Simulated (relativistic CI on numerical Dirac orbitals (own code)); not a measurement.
## Energy levels of Rg LXXV

These numbers are calculated, not measured: Dirac-Coulomb-Breit CI, KLI orbitals optimised for each configuration, a model potential for QED, unscaled Slater integrals (own radial code, finite nucleus).

Configuration list (outside the closed core [Ar] 3d10): 4s²4p⁶4d, 4s²4p⁶4f, 4s²4p⁵4d², 4s²4p⁵4d4f, 4s4p⁶4d², 4s4p⁶4d4f, 4s²4p⁶5s, 4s²4p⁶5p, 4p⁶4d³, 4p⁵4d⁴, 4p⁵4d³4f, 4s4p⁶4f², 4s4p⁵4f³, 4p⁶4f³. Double excitations out of closed p, d and f shells are left out; levels of such configurations are missing from the list, as are those of other unlisted configurations, and high levels can miss mixing partners.

The lowest level is 4s²4p⁶4d ²D3/2, with 100 % of that term; Hund's rules for 4s²4p⁶4d give ²D with J = 3/2, in agreement.

```csv
No.,Configuration,Term,J,E (Ry),%,Landé g,jj configuration (%)
1,4s²4p⁶4d,²D,3/2,0.0000,100,0.785,4d3/2 (100)
2,4s²4p⁶4d,²D,5/2,11.5171,100,1.187,4d5/2 (100)
3,4p⁵4d²(3F),⁴D°,3/2,21.7632,34,0.936,4p3/2^3 4d3/2^2 (100)
4,4p⁵4d²(3F),⁴D°,1/2,22.1086,76,0.188,4p3/2^3 4d3/2^2 (98)
5,4p⁵4d²(3F),⁴F°,5/2,22.2783,31,0.994,4p3/2^3 4d3/2^2 (99)
6,4p⁵4d²(3F),²G°,7/2,22.3727,35,1.013,4p3/2^3 4d3/2^2 (100)
7,4p⁵4d²(1S),²P°,3/2,23.5969,37,1.306,4p3/2^3 4d3/2^2 (99)
8,4p⁵4d²(3F),⁴D°,5/2,32.8628,47,1.260,4p3/2^3 4d3/2 4d5/2 (99)
9,4p⁵4d²(3F),⁴G°,9/2,33.2364,69,1.161,4p3/2^3 4d3/2 4d5/2 (100)
10,4p⁵4d²(3F),⁴F°,7/2,33.4009,43,1.233,4p3/2^3 4d3/2 4d5/2 (99)
11,4p⁵4d²(3F),⁴D°,3/2,33.6940,47,1.096,4p3/2^3 4d3/2 4d5/2 (99)
12,4p⁵4d²(3P),⁴P°,5/2,33.7306,37,1.196,4p3/2^3 4d3/2 4d5/2 (100)
13,4p⁵4d²(1G),²H°,11/2,33.8325,76,1.120,4p3/2^3 4d3/2 4d5/2 (100)
14,4p⁵4d²(3F),²G°,7/2,33.9165,45,1.067,4p3/2^3 4d3/2 4d5/2 (100)
15,4p⁵4d²(3P),²S°,1/2,34.2275,36,1.615,4p3/2^3 4d3/2 4d5/2 (100)
16,4p⁵4d²(1G),²G°,7/2,34.5707,34,1.113,4p3/2^3 4d3/2 4d5/2 (99)
17,4p⁵4d²(3P),⁴D°,5/2,34.6042,47,1.232,4p3/2^3 4d3/2 4d5/2 (99)
18,4p⁵4d²(3P),⁴S°,3/2,34.8197,39,1.467,4p3/2^3 4d3/2 4d5/2 (100)
19,4p⁵4d²(1G),²G°,9/2,34.8877,66,1.085,4p3/2^3 4d3/2 4d5/2 (100)
20,4p⁵4d²(1G),²F°,5/2,35.2595,47,0.880,4p3/2^3 4d3/2 4d5/2 (59)
21,4p⁵4d²(3F),²D°,3/2,36.6183,48,0.865,4p3/2^3 4d3/2 4d5/2 (99)
22,4p⁵4d²(3P),²P°,1/2,37.2408,74,0.620,4p3/2^3 4d3/2 4d5/2 (98)
23,4s²4p⁶4f,²F°,5/2,39.3880,58,0.864,4f5/2 (58)
24,4s²4p⁶4f,²F°,7/2,41.0301,92,1.142,4f7/2 (92)
25,4p⁵4d²(3F),⁴G°,11/2,44.6900,76,1.217,4p3/2^3 4d5/2^2 (100)
26,4p⁵4d²(1D),²D°,5/2,45.1070,53,1.204,4p3/2^3 4d5/2^2 (100)
27,4p⁵4d²(3F),⁴F°,9/2,45.3313,52,1.202,4p3/2^3 4d5/2^2 (100)
28,4p⁵4d²(1D),²F°,7/2,45.6711,49,1.234,4p3/2^3 4d5/2^2 (97)
29,4p⁵4d²(1D),²P°,1/2,45.8886,60,1.087,4p3/2^3 4d5/2^2 (100)
30,4p⁵4d²(1S),²P°,3/2,47.1753,55,1.281,4p3/2^3 4d5/2^2 (100)
31,4p⁵4d²(3F),²F°,7/2,47.3320,46,1.161,4p3/2^3 4d5/2^2 (95)
32,4p⁵4d²(3P),²P°,3/2,48.4911,57,1.265,4p3/2^3 4d5/2^2 (99)
33,4p⁵4d²(3F),²D°,5/2,48.7605,58,1.160,4p3/2^3 4d5/2^2 (98)
34,4s²4p⁵4d4f,⁴G,5/2,57.8569,82,0.624,4p3/2^3 4d3/2 4f5/2 (100)
35,4s²4p⁵4d4f,²I,11/2,58.7667,48,0.960,4p3/2^3 4d3/2 4f5/2 (100)
36,4s²4p⁵4d4f,⁴H,7/2,58.9122,35,0.869,4p3/2^3 4d3/2 4f5/2 (97)
37,4s²4p⁵4d4f,⁴F,3/2,59.1560,33,0.863,4p3/2^3 4d3/2 4f5/2 (100)
38,4s²4p⁵4d4f,⁴D,1/2,59.1970,61,0.323,4p3/2^3 4d3/2 4f5/2 (99)
39,4s²4p⁵4d4f,⁴H,9/2,59.2854,31,0.912,4p3/2^3 4d3/2 4f5/2 (100)
40,4s²4p⁵4d4f,²D,5/2,59.3369,29,1.012,4p3/2^3 4d3/2 4f5/2 (99)
41,4s²4p⁵4d4f,²F,7/2,59.5762,32,1.016,4p3/2^3 4d3/2 4f5/2 (100)
42,4s²4p⁵4d4f,⁴F,3/2,60.0220,68,0.582,4p3/2^3 4d3/2 4f5/2 (96)
43,4s²4p⁵4d4f,⁴F,5/2,60.0948,30,0.895,4p3/2^3 4d3/2 4f5/2 (98)
44,4s²4p⁵4d4f,²H,9/2,60.4551,39,0.988,4p3/2^3 4d3/2 4f5/2 (99)
45,4s²4p⁵4d4f,⁴G,7/2,60.6254,30,0.949,4p3/2^3 4d3/2 4f5/2 (99)
```

Energies count from the lowest computed level; ° marks odd parity. Percentages are summed over parent terms; the parents shown are those of the largest component, closed shells are left out there. Filled j subshells are mostly left out of the jj labels.

The mean weight of the leading LS term, summed over parents, in these 45 levels is 52 %, and that of the leading jj configuration (from the same eigenvectors) 97 %, so jj coupling describes them better and the LS labels are nominal.

At this charge energies of transitions that change n are usually good to better than 1 %, and those within a shell (Δn = 0) to a few per cent.

LS names give the leading component of a level, which can be under half, so a name can repeat, a term be missing and a line seem to break the LS rules.

The run behind this took 1.1 s of wall time on one thread of Intel Xeon 6975P-C (Granite Rapids). The host was shared, so the time is rough.
